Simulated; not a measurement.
A set of 12 reactions (isomerisation), with CCSD(T)/CBS values in kJ/mol:

```csv
reaction,ΔE
`N=C([SiH3])CS` → `C=NCS[SiH3]`,-34.4
`C[Si](F)([SiH3])Cl` → `F[SiH](Cl)C[SiH3]`,-8.2
`C[SiH]1N=C[Se]1` → `C1=N[SiH2]C[Se]1`,32.7
`C[Si](F)([SiH3])Cl` → `C[SiH](F)[SiH2]Cl`,21.6
`C[Si](F)([SiH3])Cl` → `C[SiH](Cl)[SiH2]F`,23.6
`O[SiH2]C(O)Cl` → `CO[SiH](O)Cl`,-278.9
`C/C=[N]\[InH2]` → `CC#[N+][InH3-]`,-6.2
`C[SiH2]CC=O` → `C[Si]1(C)CO1`,-39.5
`CB[SiH2]OC` → `B[SiH2]COC`,191.6
`N=C([SiH3])CS` → `C[SiH]1NCS1`,-201.9
`O=[C]1N[CH2][GaH]1` → `[CH3][GaH][N]=C=O`,-199.2
`C=CO[SiH2]Br` → `[SiH3]O/C=C\Br`,162.5
```

Calculated with an electronic-structure code (gas phase, PBE0-D4/def2-TZVP geometries, no zero-point term in ΔE). CCSD(T)/CBS adds triple-zeta CCSD(T) − MP2 to the extrapolated MP2 energy (def2 sets, frozen cores). Double bonds are as drawn, so ΔE can hold a change between cis and trans. Functionals use def2-TZVPP. B3LYP here is the variant with VWN-RPA as its local correlation; programs differ in this. def2 core potentials past Kr. For Br, Ga, In, Se outer-core shells are correlated without core-valence functions, which leaves a few kJ/mol of doubt a bond. Scalar relativity is left out up to krypton. Each species was taken in one conformer, which may not be the lowest. Close contacts that the SMILES don't draw, and that count in the energies: Ga···N 2.42 Å in `O=[C]1N[CH2][GaH]1`.

Give the mean, mean absolute and largest difference (level minus CCSD(T)/CBS, kJ/mol) for: ωB97X-V, ωB97M-V, B2PLYP, PBE, r2SCAN, PBE0, B3LYP, MP2/def2-TZVPP, SCS-MP2/def2-TZVPP, CCSD(T)/def2-TZVPP, HF/def2-QZVPP, SCS-MP2/def2-QZVPP, MP2/CBS(def2), CCSD/CBS(def2). (Estimate.)

The program gave:
```
             level  mean  mean absolute  largest
           ωB97X-V   0.2            2.9     -5.3
           ωB97M-V   0.1            2.1      5.3
            B2PLYP  -1.2            3.5    -11.9
               PBE   5.6            9.1     23.2
            r2SCAN   1.2            3.4      9.1
              PBE0   2.3            6.0     13.7
             B3LYP   0.9            4.7     14.8
    MP2/def2-TZVPP  -4.6            5.4    -14.5
SCS-MP2/def2-TZVPP  -4.7            6.3    -18.9
CCSD(T)/def2-TZVPP  -0.6            4.1      9.1
     HF/def2-QZVPP  -6.9           14.9    -50.0
SCS-MP2/def2-QZVPP  -4.5            5.2    -16.8
     MP2/CBS(def2)  -3.9            6.2    -18.5
    CCSD/CBS(def2)  -1.3            2.1     -5.1
```

The largest T1 diagnostic in the set is 0.017, for `C/C=[N]\[InH2]` (customary mark 0.02).

CCSD(T)/CBS is a level of theory with its own doubt, and the functionals carry their triple-zeta basis error, so these figures describe this set and don't rank the functionals.

Wall times of runs on species here (9 to 14 atoms): PBE0-D4/def2-TZVPP single point (21 runs), 1.2 to 5.5 s each on 2 to 4 threads; B97M-V/def2-TZVPP single point (15 runs), 3 to 16 s each on 4 threads; wB97M-V/def2-TZVPP single point (21 runs), 4.4 to 21 s each on 2 to 4 threads; MP2/def2-QZVPP single point (21 runs), 3.5 to 46 s each on 2 to 4 threads, plus one NVIDIA H100 GPU for one of the runs; PBE0-D4/def2-TZVP vibrational analysis (15 runs), 63 s to 5.2 min each on 4 threads; CCSD(T)/def2-TZVPP single point (21 runs), 3.9 s to 5.8 min each on 2 to 4 threads, plus one NVIDIA H100 GPU for one of the runs. They ran on various AMD EPYC, Arm Neoverse and Intel Xeon processors (where recorded). Some hosts and some GPUs were shared, so the times are rough. The program was a development build.
